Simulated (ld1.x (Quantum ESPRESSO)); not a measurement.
Logarithmic derivatives: bismuth (Bi), TM semilocal

| Quantity | Value |
| --- | --- |
| Element | bismuth (Bi) |
| Generator | ld1.x (Quantum ESPRESSO) 7.5 |
| Type | norm-conserving Troullier–Martins (semilocal form) |
| Functional | PBE |
| Relativity | scalar-relativistic |
| Frozen core | [Kr] 4d10 4f14 |
| Valence charge | 23 |
| Reference configuration | 5s2 5p6 5d10 6s2 6p3 |
| Partial waves | 5s (bound): rc 0.95 bohr; 5p (bound): rc 1.70 bohr; 5d (bound): rc 2.05 bohr |
| Local potential | the d channel |
| Core correction | none |

Occupied shells without a wave of their own: 6p, 6s. They enter only through the test configuration that unscreens the potential.

The phase is arctan(r·u′/u) with u = r·R(r), unwrapped; energies in Ry, scanned from -14 to 5 Ry. A pole is an energy at which the radial function vanishes at the test radius. The pseudo phase is shifted by a multiple of π to meet the all-electron one at the reference energy, and phase errors are pseudo minus all-electron; the curves can meet again beyond the range given. Levels narrower than the energy grid can be missing from the lists of poles.

```tsv
channel	radius (bohr)	reference energy (Ry)	poles, all-electron	poles, pseudo	unbroken range about the reference energy with phases within 0.05 rad	phase error 1 Ry above the reference energy (rad)
s	2.25	-11.60	-11.57, 1.36	-11.57, 1.19	below -1.8	+0.000
p	2.25	-7.05	-7.00, 3.70	-7.00, 2.63	below -1.5	-0.001
d	2.25	-1.99	-1.69	-1.69	below 2.1	+0.002
```

The potential misses its own reference levels by up to 1.1 eV, so it is not fit for use.

Phases in the d channel:

```tsv
E (Ry)	all-electron	pseudo
-14.00	1.450	1.450
-13.52	1.448	1.448
-13.04	1.446	1.446
-12.56	1.443	1.443
-12.08	1.440	1.440
-11.60	1.438	1.438
-11.12	1.435	1.435
-10.64	1.431	1.431
-10.16	1.428	1.428
-9.68	1.424	1.424
-9.20	1.420	1.420
-8.72	1.415	1.416
-8.24	1.411	1.411
-7.76	1.405	1.405
-7.28	1.399	1.399
-6.80	1.392	1.392
-6.32	1.384	1.385
-5.84	1.375	1.375
-5.36	1.364	1.364
-4.88	1.351	1.351
-4.40	1.333	1.334
-3.92	1.309	1.310
-3.44	1.272	1.273
-2.96	1.199	1.200
-2.48	0.934	0.936
-2.00	-1.222	-1.222
-1.52	-1.637	-1.636
-1.04	-1.736	-1.735
-0.56	-1.797	-1.794
-0.08	-1.852	-1.848
0.40	-1.915	-1.910
0.88	-2.001	-1.992
1.36	-2.134	-2.117
1.84	-2.371	-2.337
2.32	-2.842	-2.772
2.80	-3.544	-3.464
3.28	-4.045	-4.001
3.76	-4.297	-4.274
4.24	-4.434	-4.421
4.72	-4.519	-4.510
```

Timing: the run behind this needed 4.8 s (wall time) on one thread (processor not recorded).
